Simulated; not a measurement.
Program: an electronic-structure code. Geometries: PBE0-D4/def2-TZVP. ΔE: electronic, gas phase. CBS: MP2 limit from def2 TZ/QZ plus the TZ coupled-cluster correction, frozen cores. Functionals use def2-TZVPP. def2 core potentials past Kr. For Sn outer-core shells are correlated without core-valence functions, which leaves a few kJ/mol of doubt a bond. Each species was taken in one conformer, which may not be the lowest.

`CB(C)[SiH2]Cl` + `C[O][SnH]([NH2])[O]C` → `CB(C)[SiH2]N` + `C[O][SnH]([Cl])[O]C`  (redistribution)

```csv
level,ΔE (kJ/mol)
PBE-D4,-31.9
ωB97X-V,-32.5
B2PLYP,-33.3
r2SCAN,-34.6
```

Question: What does CCSD(T)/CBS give? (Best estimate.)

Answer: The calculation gave: -31.4 kJ/mol. The listed levels differ from it by -0.5, -1.1, -1.9, -3.2 kJ/mol.

Largest T1 diagnostic among the species: 0.013.

In def2-TZVPP, CCSD(T) changes the Hartree–Fock value by +10.6 kJ/mol (the triples alone add +0.9 kJ/mol) and MP2 changes it by +11.4 kJ/mol.

CCSD(T)/CBS has its own doubt, a few kJ/mol and more with outer-core shells, so smaller differences from it don't rank the levels.

Wall-clock time of a run on species here: PBE0-D4/def2-TZVP vibrational analysis, 3.1 min. It ran on 4 threads (processor not recorded). Development build of the program.
